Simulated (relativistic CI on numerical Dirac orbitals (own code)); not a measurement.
**Energy levels of Bh⁸⁷⁺**

Calculated at this level of theory: Dirac-Coulomb-Breit CI, orbitals from a KLI potential per configuration, model QED, unscaled Slater integrals (own radial code, finite nucleus).

Configurations in the expansion (outside the closed core [Ne]): 3s2.3p6.3d2, 3s2.3p5.3d3, 3s.3p6.3d3, 3s2.3p6.3d.4s, 3s2.3p6.3d.4p, 3s2.3p6.3d.4d, 3s2.3p5.3d2.4s, 3s2.3p6.3d.4f, 3s2.3p5.3d2.4p, 3s2.3p6.4s2, 3s2.3p6.4s.4p, 3s2.3p5.3d2.4d, 3s2.3p6.3d.5s, 3s.3p6.3d2.4s, 3s2.3p6.3d.5p, 3s2.3p6.4p.4d, 3s2.3p6.3d.5d, 3s2.3p6.3d.5f, 3s.3p6.3d2.4p, 3s2.3p6.3d.5g, 3s2.3p6.3d.6p, 3s2.3p6.3d.6f, 3p6.3d4, 3p5.3d5, 3p5.3d4.4s, 3s2.3p6.4s.4d, 3s2.3p5.4s2.4d, 3s2.3p6.4p2, 3s2.3p5.4s.4p2, 3p6.3d3.4s, 3p5.3d3.4s2, 3s.3p6.3d.4s2, 3s.3p6.4s2.4p, 3s.3p6.4s2.4d. Double excitations out of closed p, d and f shells are left out; levels of such configurations are missing from the list, as are those of other unlisted configurations, and high levels can miss mixing partners. These lack a partner that the ground configuration has and come out too high: 3s2.3p5.3d2.4p, 3s2.3p5.3d2.4d.

The lowest level is 3s2.3p6.3d2 3F_2, with 69 % of that term; Hund's rules for 3s2.3p6.3d2 give 3F with J = 2, in agreement.

```
No.  Configuration  Term  J   E (Ry)    %  Next component (%)  Lifetime (s)
  1    3s2.3p6.3d2    3F  2   0.0000   69               27 1D              
  2    3s2.3p6.3d2    3P  0   3.0722   63               37 1S      1.74e-02
  3    3s2.3p6.3d2    3F  3  30.3996  100                          1.57e-09
  4    3s2.3p6.3d2    3P  2  31.6419   50               26 1D      3.46e-09
  5    3s2.3p6.3d2    1G  4  31.9747   77               23 3F      3.06e-06
  6    3s2.3p6.3d2    3P  1  32.3939  100                          2.45e-09
  7    3s2.3p5.3d3   3D°  2  33.1502   28              16 3F°      2.91e-11
  8    3s2.3p5.3d3   3P°  1  34.0816   25              23 3D°      1.58e-11
  9    3s2.3p5.3d3   3F°  3  34.2527   26              19 3G°      5.93e-11
 10    3s2.3p5.3d3   3P°  0  34.3327   53              39 5D°      2.52e-05
 11    3s2.3p6.3d2    3F  4  61.7119   77               23 1G      1.23e-09
 12    3s2.3p5.3d3   5F°  3  62.3419   37              23 3D°      3.49e-11
 13    3s2.3p6.3d2    1D  2  62.8821   48               45 3P      1.20e-09
 14    3s2.3p5.3d3   5G°  4  62.9470   33              24 3F°      7.63e-11
 15    3s2.3p5.3d3   3P°  2  63.2126   22              21 5S°      4.66e-11
 16    3s2.3p5.3d3   3H°  6  63.5681   41              27 3I°      2.91e-02
 17    3s2.3p5.3d3   5D°  2  63.7454   38              23 3F°      1.15e-11
 18    3s2.3p5.3d3   3G°  5  63.7559   35              33 3H°      3.55e-11
 19    3s2.3p5.3d3   5D°  1  63.8255   39              34 3D°      1.44e-11
 20    3s2.3p5.3d3   3G°  3  64.0342   42              18 3D°      3.55e-11
 21    3s2.3p5.3d3   3H°  4  64.0347   26              25 3F°      3.25e-11
 22    3s2.3p5.3d3   5D°  0  64.1027   42              39 3P°      3.15e-11
 23    3s2.3p5.3d3   3G°  4  64.7539   37              24 3F°      9.12e-11
 24    3s2.3p5.3d3   3D°  2  65.0905   34              24 5D°      2.80e-11
 25    3s2.3p5.3d3   3S°  1  65.2527   31              25 3P°      9.91e-12
 26    3s2.3p5.3d3   3G°  3  65.3400   27              25 3F°      1.77e-11
 27    3s2.3p5.3d3   1H°  5  65.5820   33              30 3G°      7.99e-11
 28    3s2.3p6.3d2    1S  0  65.7981   63               37 3P      1.05e-09
 29    3s2.3p5.3d3   3F°  4  67.4188   48              18 5D°      7.09e-11
 30    3s2.3p5.3d3   3P°  2  67.9463   26              23 3D°      9.22e-13
```

Energies count from the lowest computed level; ° marks odd parity; lifetimes are radiative, by E1, M1, E2, M2, E3 decay to levels of this space only.

The mean weight of the leading LS term, summed over parents, in these 30 levels is 46 %, and that of the leading jj configuration (from the same eigenvectors) 100 %, so jj coupling describes them better and the LS labels are nominal.

At this charge energies of transitions that change n are usually good to better than 1 %, and those within a shell (Δn = 0) to a few per cent.

LS names give the leading component of a level, which can be under half, so a name can repeat, a term be missing and a line seem to break the LS rules.

The calculation behind this took 5.4 s of wall time on one thread of Intel Xeon Platinum 8259CL (Skylake/Cascade Lake). The host was shared with other jobs, which can slow a run.
